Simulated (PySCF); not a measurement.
## Predicted spectroscopic data

[PySCF: shielding tensors at PBE0/pcSseg-1 (GIAO); GFN2-xTB structure; single conformer; fast rotation and ring inversion assumed for equivalent nuclei; in vacuum; relativity neglected]

Scale: TMS for $^{1}$H (31.72 ppm), $^{13}$C (186.93 ppm) (reference shieldings calculated alike). Where no couplings were computed, multiplicities follow the n + 1 count of equivalent neighbours, and m marks all less simple cases (inequivalent or close neighbours, rings, F or P nearby). Shifts are as computed. Against solution values, carbons near 30 ppm lie about +3 ppm off and those near 130 ppm about +5 ppm. Of 1309 compounds with measured shifts, 239 miss one by over three times the rms of a fit or turn the order of signals round; such compounds aren't used in these exercises. OH and NH positions are gas-phase values without hydrogen bonding to other molecules.

Compound 1 (C3H9ClO3Si). $^{1}$H NMR (600 MHz, computed): δ 3.82 (s, 9H). $^{13}$C{$^{1}$H} NMR (computed): δ 53.4 (CH3). Structure: `CO[Si](Cl)(OC)OC`.

Compound 2 (C3H9NO4Si). $^{1}$H NMR (600 MHz, computed): δ 3.94 (s, 3H), 3.08 (br s, 1H), 2.10 (s, 3H), 0.69 (br s, 2H). $^{13}$C{$^{1}$H} NMR (computed): δ 179.5 (C), 52.4 (CH3), 24.1 (CH3). Structure: `CC(O[Si@@](OC)(N)O)=O`.

Of two timed runs behind this (PBE0/pcSseg-1 NMR shielding; inputs of 17 to 18 atoms), the shorter needed 46 s of wall time and the longer 69 s, on one thread of Arm Neoverse N1. The hosts were shared with other jobs, which can slow a run.
